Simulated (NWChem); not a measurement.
System: AlH4O3Cl; SMILES of its parts O.[OH][Al]([OH])[Cl]

Here is an NWChem input.

```
start job
memory heap 200 mb stack 900 mb global 1100 mb
geometry units angstroms
  Al    -0.091383    -0.320942    -0.163106
  Cl     1.286842     1.199148    -0.044526
  O      0.268329    -1.838403     0.409363
  H      0.888145    -2.473640     0.727522
  O     -1.249379    -0.222353    -1.366387
  H     -1.447557    -0.170188    -2.287128
  O     -1.432429     0.099191     1.282880
  H     -1.977656    -0.688146     1.189549
  H     -1.969706     0.881416     1.129964
end
basis spherical
  * library def2-svp
end
dft
  xc xpbe96 cpbe96
  disp vdw 4
  iterations 150
end
driver
  maxiter 120
end
task dft optimize
task dft freq
```

NWChem printed, in part:

```
             Northwest Computational Chemistry Package (NWChem) 7.3.0
             --------------------------------------------------------

 C1  symmetry detected

                             Geometry "geometry" -> ""
                             -------------------------

 Output coordinates in angstroms (scale by  1.889725989 to convert to a.u.)

  No.       Tag          Charge          X              Y              Z
 ---- ---------------- ---------- -------------- -------------- --------------
    1 Al                  13.0000     0.10505103    -0.20692973    -0.24439822
    2 Cl                  17.0000    -0.01119604     1.82038758     0.07295035
    3 O                    8.0000     1.57733418    -0.97509391    -0.29030578
    4 H                    1.0000     2.51872677    -0.95028770    -0.33599725
    5 O                    8.0000    -1.15184208    -0.93244015    -1.07651240
    6 H                    1.0000    -1.66554666    -0.98782987    -1.86568874
    7 O                    8.0000    -0.46609572    -1.02598136     1.50738300
    8 H                    1.0000    -0.31217384    -1.94773470     1.27811996
    9 H                    1.0000    -1.39150795    -0.90252679     1.73606840

 Effective nuclear repulsion energy (a.u.)     304.3779223786

                                Z-matrix (autoz)
                                --------

 Units are Angstrom for bonds and degrees for angles

[...]

      ----------------------
      Optimization converged
      ----------------------

  Step       Energy      Delta E   Gmax     Grms     Xrms     Xmax
  ---- ---------------- -------- -------- -------- -------- --------
@   31    -929.96261949 -1.6D-07  0.00004  0.00001  0.00076  0.00167
                                     ok       ok       ok       ok

                                Z-matrix (autoz)
                                --------

 Units are Angstrom for bonds and degrees for angles

[...]

 Rotational Constants
 --------------------
 A=   0.122326 cm-1  (  0.175996 K)
 B=   0.068357 cm-1  (  0.098348 K)
 C=   0.061760 cm-1  (  0.088856 K)

 Temperature                      =   298.15K
 frequency scaling parameter      =   1.0000

 Zero-Point correction to Energy  =   33.070 kcal/mol  (  0.052700 au)
 Thermal correction to Energy     =   38.550 kcal/mol  (  0.061433 au)
 Thermal correction to Enthalpy   =   39.142 kcal/mol  (  0.062377 au)

 Total Entropy                    =   91.393 cal/mol-K
   - Translational                =   40.090 cal/mol-K (mol. weight = 113.9664)
   - Rotational                   =   27.525 cal/mol-K (symmetry #  =        1)
   - Vibrational                  =   23.778 cal/mol-K

 Cv (constant volume heat capacity) =   28.188 cal/mol-K
   - Translational                  =    2.979 cal/mol-K
   - Rotational                     =    2.979 cal/mol-K
   - Vibrational                    =   22.229 cal/mol-K

[normal modes left out]

 ----------------------------------------------------------------------------
 Normal Eigenvalue ||           Projected Infra Red Intensities
  Mode   [cm**-1]  || [atomic units] [(debye/angs)**2] [(KM/mol)] [arbitrary]
 ------ ---------- || -------------- ----------------- ---------- -----------
    1       -0.000 ||    0.000780           0.018         0.760       0.106
    2       -0.000 ||    0.000297           0.007         0.290       0.041
    3       -0.000 ||    0.000127           0.003         0.124       0.017
    4       -0.000 ||    0.000223           0.005         0.218       0.030
    5        0.000 ||    0.000412           0.009         0.401       0.056
    6        0.000 ||    0.000232           0.005         0.226       0.032
    7       47.694 ||    0.000017           0.000         0.016       0.002
    8       91.617 ||    0.016563           0.382        16.146       2.261
    9      121.646 ||    0.009823           0.227         9.576       1.341
   10      197.815 ||    0.030546           0.705        29.777       4.169
   11      212.355 ||    0.192567           4.443       187.724      26.283
   12      215.529 ||    0.063851           1.473        62.245       8.715
   13      276.842 ||    0.022328           0.515        21.766       3.047
   14      391.985 ||    0.056965           1.314        55.532       7.775
   15      423.678 ||    0.018911           0.436        18.436       2.581
   16      480.091 ||    0.119720           2.762       116.709      16.340
   17      599.262 ||    0.177046           4.085       172.593      24.165
   18      644.947 ||    0.168712           3.892       164.468      23.027
   19      660.265 ||    0.381311           8.797       371.721      52.045
   20      720.634 ||    0.009201           0.212         8.970       1.256
   21      759.937 ||    0.128882           2.973       125.641      17.591
   22      883.840 ||    0.117825           2.718       114.862      16.082
   23     1539.678 ||    0.081471           1.880        79.422      11.120
   24     3553.601 ||    0.056525           1.304        55.103       7.715
   25     3643.954 ||    0.189759           4.378       184.987      25.900
   26     3838.533 ||    0.093246           2.151        90.900      12.727
   27     3839.704 ||    0.040843           0.942        39.815       5.575
 ----------------------------------------------------------------------------
```

Level: PBE-D3(BJ)/def2-SVP.
